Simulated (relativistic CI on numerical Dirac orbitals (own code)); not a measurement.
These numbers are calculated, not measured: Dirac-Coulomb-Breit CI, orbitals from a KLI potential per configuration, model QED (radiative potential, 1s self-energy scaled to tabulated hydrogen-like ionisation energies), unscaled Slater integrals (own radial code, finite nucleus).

The strongest absorption lines from the ground level of an ion, among the configurations computed and to levels below about 501 eV (vacuum wavelength in Å, gf): 62.667 (0.14), 67.344 (5.6), 68.474 (11), 85.891 (0.32), 93.154 (0.0036).

(1) Which ion is it?
A. No24+
B. Cm18+
C. Cf18+
D. Cf20+

## Answers

(1) D. Cf20+ has 78 electrons and the ground level 5s²5p⁶5d¹⁰ ¹S0; the strongest line goes to 5s²5p⁶5d⁹5f ¹P°1. The pattern of lines fixes the number of electrons, and along that sequence the line energies rise steadily with the charge (about as its square where n changes within one kind of shell, about linearly where n is kept but much faster in heavy ions where fine structure, which grows about as Z⁴, sets the gap, and irregularly where shells cross), which fixes Z. Configurations outside the model, such as inner-shell arrays, can give stronger lines. At this charge energies of transitions that change n are usually good to better than 1 %, and those within a shell (Δn = 0) to a few per cent.

LS names give the leading component of a level, which can be under half, so a name can repeat, a term be missing and a line seem to break the LS rules.

The calculation behind this took 1.4 s on one thread of Intel Xeon Platinum 8259CL (Skylake/Cascade Lake). The host was shared, so the time is rough.
